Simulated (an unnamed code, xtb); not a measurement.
## Isomers of C3H10AlNO in order of energy

3 gas-phase structures of C3H10AlNO, from a drawn sample of its isomers (lower ones may exist). Each was relaxed with GFN2-xTB; where two conformers were screened, the lower at r2SCAN-D4/def2-SVP is listed:

A. `CC[O][AlH][NH]C`, a singlet
B. `C[O+]1CC[NH][AlH2-]1`, a singlet
C. `C[O][AlH][N](C)C`, a singlet

Q: Estimate their order in r2SCAN-D4/def2-SVP energy at these geometries, lowest first.

A: Calculated order at r2SCAN-D4/def2-SVP: A (0.000), C (0.388), B (1.534) eV.

Energies above the lowest of each column, in eV; the last columns are at PBE0-D3(BJ)/def2-SVP geometries:

```csv
structure,GFN2-xTB,HF/STO-3G,r2SCAN-D4/def2-SVP,PBE0-D3(BJ)/def2-SVP,CCSD(T)/def2-SVP + ΔMP2/def2-TZVPP
A,0.000,0.030,0.000,0.000,0.000
C,0.186,0.227,0.388,0.366,0.396
B,0.968,0.000,1.534,1.383,1.583
```

CCSD(T)/def2-SVP + ΔMP2/def2-TZVPP puts A lowest; HF/STO-3G picks B. Flexible structures stand in one conformer each, not always the lowest. The ΔMP2 step shifts differences by up to 0.165 eV, which makes them less sure. ΔMP2 is the change of the MP2 energy from the smaller to the larger basis.

Programs: unnamed code, xtb 6.7.1.

Wall time of the runs with 16 atoms in the input: unnamed code (15 runs), 0.14 to 81 s each. They ran on 4 threads of Arm Neoverse V1. The hosts were shared, and the unnamed code was a development build.
